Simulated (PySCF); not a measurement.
## A ladder of Hamiltonians for Ts¹¹¹⁺ (tennessine, charge +111)

Occupied: 1s1/2, 2s1/2, 2p1/2. Hartree-Fock calculated with PySCF 2.14 in an uncontracted even-tempered set (17 s from 46 bohr⁻², ratio 2.3; 16 p from 55 bohr⁻², ratio 2.3), Gaussian nucleus throughout. NR is non-relativistic, sf-X2C the spin-free one-electron X2C Hamiltonian, X2C adds the bare one-electron spin-orbit term, X2C-SNSO screens it by Boettger's factors, DC is four-component Dirac-Coulomb, and the Gaunt and Breit terms are added at first order (total energies over the DC spinors, levels after relaxing the spinors in that mean field). QED terms are absent. Levels marked empty are virtual spinors of this ion.

```json
{"Hamiltonian": "X2C", "E (hartree)": "-26680.4902", "E − E(DC) (hartree)": "15.0249", "CPU seconds": "0.31"}
{"Hamiltonian": "X2C-SNSO", "E (hartree)": "-26654.5380", "E − E(DC) (hartree)": "40.9771", "CPU seconds": "0.31"}
{"Hamiltonian": "DC", "E (hartree)": "-26695.5151", "E − E(DC) (hartree)": "0.0000", "CPU seconds": "14"}
{"Hamiltonian": "DC+Gaunt", "E (hartree)": "-26639.4810", "E − E(DC) (hartree)": "56.0341", "CPU seconds": "23"}
{"Hamiltonian": "DC+Breit", "E (hartree)": "-26641.8610", "E − E(DC) (hartree)": "53.6541", "CPU seconds": "64"}
```

```
   level (eV)        X2C   X2C-SNSO         DC   DC+Gaunt   DC+Breit
        1s1/2  -233736.7  -233757.2  -234226.9  -233151.0  -233182.2
        2s1/2   -60383.1   -60388.9   -60482.6   -60344.4   -60357.2
        2p1/2   -60275.7   -59926.4   -60094.3   -59816.9   -59835.8
2p3/2 (empty)   -44621.2   -44669.1   -44691.2   -44603.4   -44624.2
3s1/2 (empty)   -24417.7   -24418.9   -24443.2   -24406.4   -24411.8
```

Weight of the small component: 1s1/2 0.231, 2s1/2 0.0597, 2p1/2 0.0604, 2p3/2 0.0448, 3s1/2 0.0240.

The whole ladder took 100 s of wall time on 1 thread of Neoverse-V2 (shared host), launched as `OMP_NUM_THREADS=1 python relrun3.py TASK.json OUT` (a driver that calls PySCF for each Hamiltonian).
